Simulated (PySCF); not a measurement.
Isomers of C3H8BFO, one conformer each; single-point electronic energies without zero-point terms and without any empirical dispersion term.

Level: CAM-B3LYP/def2-SVPD in PySCF, non-relativistic, each on one gas-phase PBE0-D3(BJ)/def2-SVP geometry that isn't relaxed in the solvent. The solvent is an IEF-PCM continuum (Bondi radii, 1.10 Å for H, scaled by 1.2). Only the electrostatic response of the medium enters.

```csv
isomer,"relative energy, gas (kJ/mol)",dipole (D)
`CCB(F)OC`,0.0,0.93
`FC(C)(C)OB`,204.6,2.47
`BO[C@H](C)CF`,244.6,0.37
```

How do the relative energies look in chloroform (ε = 4.711)?

| isomer | relative energy, solvent (kJ/mol) | E(solvent) − E(gas) (kJ/mol) | dipole in solvent (D) |
| --- | --- | --- | --- |
| `CCB(F)OC` | 0.0 | -7.9 | 1.02 |
| `FC(C)(C)OB` | 200.8 | -11.6 | 2.99 |
| `BO[C@H](C)CF` | 242.4 | -10.0 | 0.40 |

The order is unchanged. Conformers: `[CH3:1][CH2:2][B:3]([F:4])[O:5][CH3:6]` with C1–C2–B3–F4 -179°, C2–B3–O5–C6 180°; `[BH2:1][O:2][C:3]([CH3:4])([CH3:5])[F:6]` with H–B1–O2–C3 0° and 180°, B1–O2–C3–C4 -65°; `[BH2:1][O:2][C@H:3]([CH3:4])[CH2:5][F:6]` with H–B1–O2–C3 0° and 180°, B1–O2–C3–C4 -115°, O2–C3–C5–F6 -179°. `FC(C)(C)OB` gains most from the continuum, and it has the largest gas-phase dipole. The gains span 3.7 kJ/mol, the gas-phase energies 244.6 kJ/mol.

Cost: 6 timed runs behind this (TDDFT CAM-B3LYP/def2-SVPD; inputs of 14 atoms) took 54 to 81 s of wall time each (median 66 s), on one thread (processor not recorded).
